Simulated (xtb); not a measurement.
F2Sr (SMILES [F][Sr][F]), singlet, at a GFN2-xTB geometry (such geometries of metal compounds can be far from the true shape), atoms displaced at random by about 0.06 Å a coordinate; GFN2-xTB run with xtb 6.7.1.

A correct input:

Here is a job for xtb.
```
$ xtb mol.xyz --gfn 2 --chrg 0 --uhf 0 --opt --json

# file mol.xyz
3

Sr    -0.41192160    -0.02833153     0.03221339
F      0.78239166     1.31077948    -0.81615515
F      1.04119746    -0.97568895     1.03102092
```

It converges to -10.04462 Eh.

Edit:
```diff
-$ xtb mol.xyz --gfn 2 --chrg 0 --uhf 0 --opt --json
+$ xtb mol.xyz --gfn 3 --chrg 0 --uhf 0 --opt --json
```

Question: What happens when this is run?

Answer: --gfn 3 names no method. The program accepts it and gives the same energy as the correct input, -10.04462 Eh, so here the slip does no harm.

Edit:
```diff
-$ xtb mol.xyz --gfn 2 --chrg 0 --uhf 0 --opt --json
+$ xtb mol.xyz --gfn 2 --chrg 0 --uhf 0 --opt --iterations 3 --json
```

Question: What does the program do after this edit?

Answer: --iterations 3 is too few SCF cycles. The run doesn't converge: `-1- scf: Self consistent charge iterator did not converge`.

Edit:
```diff
-$ xtb mol.xyz --gfn 2 --chrg 0 --uhf 0 --opt --json
+$ xtb mol.xyz --gfn 2 --chrg 0 --uhf 0 --opt --charge=0 --json
```

Question: What does the program do after this edit?

Answer: An option is misspelt. The program ignores the option; the run is otherwise unchanged.
